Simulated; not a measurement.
```yaml
crystal:
  periodic: [false, false, false]
  atoms:
    - {symbol: Ga, position_ang: [-0.338988, -0.185331, -0.915532]}
    - {symbol: O, position_ang: [-0.458748, -0.164200, 1.291125]}
    - {symbol: C, position_ang: [-0.123445, 1.035508, 2.027166]}
    - {symbol: C, position_ang: [1.144400, 0.703997, 2.848916]}
    - {symbol: C, position_ang: [1.414784, -0.789527, 2.550571]}
    - {symbol: C, position_ang: [0.067651, -1.284856, 2.028746]}
    - {symbol: H, position_ang: [-0.983564, 1.299743, 2.679895]}
    - {symbol: H, position_ang: [0.014776, 1.844243, 1.285565]}
    - {symbol: H, position_ang: [2.002758, 1.337608, 2.554647]}
    - {symbol: H, position_ang: [0.962454, 0.874798, 3.928400]}
    - {symbol: H, position_ang: [2.181984, -0.896792, 1.758782]}
    - {symbol: H, position_ang: [1.758140, -1.352507, 3.440170]}
    - {symbol: H, position_ang: [0.121508, -2.142290, 1.331871]}
    - {symbol: H, position_ang: [-0.635406, -1.536741, 2.856180]}
    - {symbol: C, position_ang: [1.667772, -0.246988, -1.108996]}
    - {symbol: C, position_ang: [2.114012, -0.237988, -2.578915]}
    - {symbol: H, position_ang: [2.059908, -1.158802, -0.605238]}
    - {symbol: H, position_ang: [2.117035, 0.619148, -0.572818]}
    - {symbol: H, position_ang: [3.219827, -0.270999, -2.699392]}
    - {symbol: H, position_ang: [1.707938, -1.107161, -3.139704]}
    - {symbol: H, position_ang: [1.764441, 0.671953, -3.112561]}
    - {symbol: C, position_ang: [-1.258830, 1.572860, -1.262622]}
    - {symbol: C, position_ang: [-0.335454, 2.780689, -1.461663]}
    - {symbol: H, position_ang: [-1.982850, 1.761534, -0.438018]}
    - {symbol: H, position_ang: [-1.895925, 1.429480, -2.164307]}
    - {symbol: H, position_ang: [-0.886742, 3.726787, -1.659961]}
    - {symbol: H, position_ang: [0.309880, 2.971764, -0.575446]}
    - {symbol: H, position_ang: [0.361389, 2.631450, -2.313559]}
    - {symbol: C, position_ang: [-1.403502, -1.869380, -1.174946]}
    - {symbol: C, position_ang: [-2.807325, -1.825905, -0.559656]}
    - {symbol: H, position_ang: [-0.834728, -2.749299, -0.798313]}
    - {symbol: H, position_ang: [-1.473996, -2.029877, -2.275071]}
    - {symbol: H, position_ang: [-3.398024, -2.749731, -0.749054]}
    - {symbol: H, position_ang: [-2.771410, -1.686675, 0.542209]}
    - {symbol: H, position_ang: [-3.401709, -0.976487, -0.958471]}
basis:
  gaussian: {orbitals: def2-TZVP}
magnetization: {spin_polarized: true, initial_magnetization: 2}
hamiltonian: {xc: pbe0, dispersion: d4}
scf: {omitted_lower_state_checks: [starts]}
output: {orbitals: {seedname: orbitals}}
```

```sh
$ dft run in.yaml --threads 4 --pin off --events-out ev --progress --plain --max-ram 6963MiB
```

Task: Does this run fit into the memory that it is given?

Result: No. It has 527 basis functions, and the program plans for 9 GiB where 7 GiB are given.

Cost: the PBE0-D4/def2-TZVP single point behind this (35 atoms in its input) lasted 22 s of wall time on 4 threads of Arm Neoverse V1. The host was shared with other jobs. The program was a development build.
